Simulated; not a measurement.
Stepwise reaction of `CN[SiH2]NC` with hydrogen fluoride, as a gas-phase model of exchange steps in deposition or etching. ΔE in kJ/mol.

Calculated with an electronic-structure code (gas phase, PBE0-D4/def2-TZVP geometries, no zero-point term in ΔE). CCSD(T)/CBS is the MP2 limit (def2-TZVPP, def2-QZVPP) plus CCSD(T) − MP2 in def2-TZVPP, frozen cores. This one scheme is used for every species. Functionals use def2-TZVPP. B3LYP here is the variant with VWN-RPA as its local correlation; programs differ in this. Each species was taken in one conformer, which may not be the lowest.

```
step                                   reaction  PBE-D4  B3LYP-D4  ωB97M-V  CCSD(T)/CBS
   1  `CN[SiH2]NC` + H–F → `CN[SiH2]F` + CH₃NH₂   -88.2     -94.4    -94.9        -91.3
   2    `CN[SiH2]F` + H–F → `F[SiH2]F` + CH₃NH₂   -69.6     -76.4    -76.4        -74.5
```

Problem. By hand: ΔE of the 2 steps together at CCSD(T)/CBS.

Solution. (-91.3) + (-74.5) = -165.8 kJ/mol, or -82.9 kJ/mol a step.

In ΔE each step is higher than the one before. All are downhill at CCSD(T)/CBS. PBE-D4 differs from CCSD(T)/CBS by 3.1 to 4.9 kJ/mol a step. Isolated molecules leave out the surface, adducts and barriers. Largest T1 diagnostic: 0.012.

Wall-clock times of runs on species here (2 to 15 atoms): PBE0-D4/def2-TZVPP single point (5 runs), 0.15 to 4.3 s each; MP2/def2-QZVPP single point (3 runs), 4.9 to 41 s each. They ran on 2 to 4 threads of various AMD EPYC and Arm Neoverse processors (where recorded). Some hosts were shared, and the program was a development build.
